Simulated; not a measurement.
Input:

Input:
```yaml
crystal:
  periodic: [false, false, false]
  atoms:
    - {symbol: Ge, position_ang: [-0.00516926, 0.00502527, 0.57294344]}
    - {symbol: Cl, position_ang: [1.21986904, 1.42802193, -0.54084538]}
    - {symbol: Cl, position_ang: [-1.21013866, -1.43748127, -0.53763638]}
basis:
  gaussian:
    orbitals: def2-TZVPP
magnetization: {spin_polarized: true, initial_magnetization: 2}
correlation: {method: ccsd_t, electrons: outside_noble_gas}
```

Q: Predict the final energy.

A: -2994.91436 Eh (CCSD(T)/def2-TZVPP). The basis has 132 functions.

This is an excited triplet: at this geometry the singlet lies 2.40 eV lower at RI-MP2/CBS(def2-TZVPPD,def2-QZVPPD)+[CCSD(T)-MP2]/def2-TZVPPD.
